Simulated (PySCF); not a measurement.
# Radial density of Md⁵⁷⁺ (mendelevium, charge +57)

r2SCAN, [Kr] 4d8, high-spin 3F determinant. Computed with PySCF 2.14 in an even-tempered Gaussian basis (18 s from 8.6 bohr⁻², ratio 2.5; 14 p from 11 bohr⁻², ratio 2.5; 8 d from 11 bohr⁻², ratio 2.5; 4 f from 51 bohr⁻², ratio 2.7; 3 g from 77 bohr⁻², ratio 2.7), with the spin-free X2C one-electron Hamiltonian (Gaussian nucleus).

```csv
r (bohr),4πr²ρ (e/bohr),4πr²(ρα − ρβ)
0.0116,136.4,0.0078
0.0195,144.1,0.0878
0.0328,202.5,0.6823
0.0552,166.6,2.8986
0.0929,186.8,3.4133
0.156,105.5,0.3771
0.263,87.13,9.7402
0.442,12.86,1.6799
0.744,0.04453,0.0074
```

Densities and radii are taken from the X2C orbitals without a picture-change correction, which distorts them close to the nucleus.

Spin-orbit coupling is strong in this species (close to jj coupling), so the high-spin LS determinant is a model state, not a physical level.
